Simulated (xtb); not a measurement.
Here is a job for xtb.
```
$ xtb mol.xyz --gfn 2 --opt vtight --json

# file mol.xyz
7

O      1.69597792     0.53402721     0.04399565
C      0.55257171     0.65057181    -0.00286755
H      0.08901504     1.71715361    -0.00407630
C     -0.44064669    -0.48692071     0.03166829
H      0.18400354    -1.47034031    -0.05280547
H     -1.08033059    -0.46035398     0.89862391
H     -1.06710457    -0.46011051    -0.87040060
```

Task: What does this run give for the HOMO-LUMO gap, dipole moment, total energy at the end of the optimisation?

Result: 
- HOMO-LUMO gap: 3.94 eV
- dipole moment: 3.10 D
- total energy at the end of the optimisation: -10.3567 Eh
